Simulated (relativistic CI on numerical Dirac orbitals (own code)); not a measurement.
**Calculated levels, Mc72+**

Calculated at this level of theory: Dirac-Coulomb-Breit CI, orbitals from a KLI potential per configuration, QED by a radiative potential, unscaled Slater integrals (own radial code, finite nucleus).

CI space (outside the closed core [Ar] 3d10): 4s2 4p6 4d7, 4s2 4p6 4d6 4f, 4s2 4p5 4d8, 4s2 4p5 4d7 4f, 4s 4p6 4d8, 4s 4p6 4d7 4f, 4s2 4p6 4d6 5s, 4s2 4p6 4d5 4f 5s, 4s2 4p6 4d6 5p, 4s2 4p5 4d7 5s, 4s2 4p6 4d6 5f, 4s2 4p6 4d5 5s 5p, 4s2 4p6 4d6 6s, 4p6 4d8 4f, 4s 4p6 4d7 5s, 4p6 4d9, 4p5 4d10, 4p5 4d9 4f, 4s2 4p6 4d5 5s2, 4s2 4p6 4d4 4f 5s2, 4s2 4p5 4d5 4f 5s2, 4s 4p6 4d5 4f 5s2, 4p6 4d8 5s, 4p5 4d9 5s, 4p5 4d8 4f 5s, 4p6 4d7 5s2, 4p6 4d6 4f 5s2, 4p5 4d8 5s2, 4p5 4d7 4f 5s2. Double excitations out of closed p, d and f shells are left out; levels of such configurations are missing from the list, as are those of other unlisted configurations, and high levels can miss mixing partners.

The lowest level is 4s2 4p6 4d7 4F_9/2, with 51 % of that term; Hund's rules for 4s2 4p6 4d7 give 4F with J = 9/2, in agreement.

```tsv
No.	Configuration	Term	J	E (10³ cm⁻¹)	%	Next component (%)	Lifetime (s)
1	4s2 4p6 4d7	4F	9/2	0.0	51	41 2G	
2	4s2 4p6 4d7	2P	3/2	81.3	49	30 2D	
3	4s2 4p6 4d7	2D	5/2	137.5	53	21 4P	1.24e-01
4	4s2 4p6 4d7	4F	7/2	1397.8	80	18 2G	1.46e-08
5	4s2 4p6 4d7	4F	9/2	1434.8	42	38 2H	2.74e-08
6	4s2 4p6 4d7	4P	3/2	1461.7	38	33 2D	1.53e-08
7	4s2 4p6 4d7	4P	5/2	1474.9	55	23 2D	2.65e-08
8	4s2 4p6 4d7	2P	1/2	1481.5	52	48 4P	2.24e-08
9	4s2 4p6 4d7	2H	11/2	1486.4	100		3.17e-07
10	4s2 4p6 4d7	2F	7/2	1537.0	64	33 2G	1.28e-07
11	4s2 4p6 4d7	2F	5/2	1554.0	54	36 2D	6.17e-08
12	4s2 4p6 4d7	2D	3/2	1680.0	88	7 2P	5.04e-08
13	4s2 4p6 4d7	4F	5/2	2838.7	71	25 2D	8.54e-09
14	4s2 4p6 4d7	4P	3/2	2866.0	37	36 4F	9.91e-09
15	4s2 4p6 4d7	2H	9/2	2893.5	54	38 2G	1.62e-08
16	4s2 4p6 4d7	4P	1/2	2902.3	52	48 2P	1.32e-08
17	4s2 4p6 4d7	2G	7/2	2906.9	48	34 2F	1.61e-08
18	4s2 4p6 4d7	2D	5/2	3063.4	62	23 2F	1.43e-08
19	4d6(3F) 4f	4G°	9/2	3131.5	22	20 2H°	5.46e-11
20	4d6(3F) 4f	4H°	11/2	3176.3	21	20 2H°	2.53e-10
21	4d6(3F) 4f	4F°	7/2	3176.5	21	17 2G°	2.93e-11
22	4d6(3F) 4f	4D°	5/2	3198.9	19	18 4F°	6.00e-11
23	4d6(3P) 4f	4D°	3/2	3205.3	25	21 2D°	3.84e-10
24	4d6(3P) 4f	4D°	1/2	3208.4	54	31 2P°	5.28e-11
25	4d6(3F) 4f	2I°	13/2	3229.2	25	19 2K°	2.55e-05
26	4d6(1D) 4f	2F°	5/2	3232.4	25	22 4F°	8.95e-11
27	4d6(3F) 4f	4P°	3/2	3253.0	18	16 4D°	2.62e-11
28	4d6(1D) 4f	2H°	9/2	3261.7	24	23 2G°	2.86e-09
29	4d6(1D) 4f	2G°	7/2	3291.0	22	17 2F°	3.49e-10
30	4d6(1S) 4f	2F°	5/2	3408.6	34	26 4G°	5.44e-10
31	4d6(3F) 4f	4H°	13/2	3629.0	40	25 2I°	5.06e-07
32	4d6(3F) 4f	2F°	7/2	3647.0	30	20 4F°	1.18e-11
33	4d6(3F) 4f	4I°	15/2	3659.5	44	23 6H°	1.02e-06
34	4d6(3F) 4f	4F°	9/2	3700.5	27	25 2G°	2.44e-12
35	4d6(3P) 4f	4G°	11/2	3705.5	38	26 2H°	3.89e-10
36	4d6(3P) 4f	2D°	3/2	3717.4	31	22 2P°	8.35e-12
37	4d6(1G) 4f	2P°	1/2	3734.8	33	25 4P°	3.62e-12
38	4d6(3P) 4f	4F°	9/2	3735.4	30	29 2G°	9.23e-12
39	4d6(3F) 4f	2D°	5/2	3813.7	22	21 2F°	1.71e-12
40	4d6(3F) 4f	4G°	11/2	3833.6	26	22 2H°	6.15e-13
41	4d6(1G) 4f	2D°	3/2	3885.8	26	20 4D°	8.69e-13
42	4d6(1S) 4f	2F°	7/2	3897.3	31	21 4D°	6.41e-11
43	4d6(3P) 4f	2F°	5/2	3898.2	23	22 2D°	9.99e-13
44	4d6(1S) 4f	2F°	7/2	3918.9	24	19 4F°	8.13e-13
45	4p5 4d8(3F)	4G°	11/2	4214.8	80	15 2H°	4.96e-12
```

Energies count from the lowest computed level; ° marks odd parity; lifetimes are radiative, by E1, M1, E2, M2, E3 decay to levels of this space only; some are left blank where a channel outside the calculation adds to the decay or the decay crosses a small, uncertain gap. Percentages are summed over parent terms; the parents shown are those of the largest component, closed shells are left out there.

The mean weight of the leading LS term, summed over parents, in these 45 levels is 41 %, and that of the leading jj configuration (from the same eigenvectors) 98 %, so jj coupling describes them better and the LS labels are nominal.

At this charge energies of transitions that change n are usually good to better than 1 %, and those within a shell (Δn = 0) to a few per cent.

LS names give the leading component of a level, which can be under half, so a name can repeat, a term be missing and a line seem to break the LS rules.

Cost: the calculation behind this needed 15 s of wall time on one thread of Arm Neoverse V1. The host was shared with other jobs.
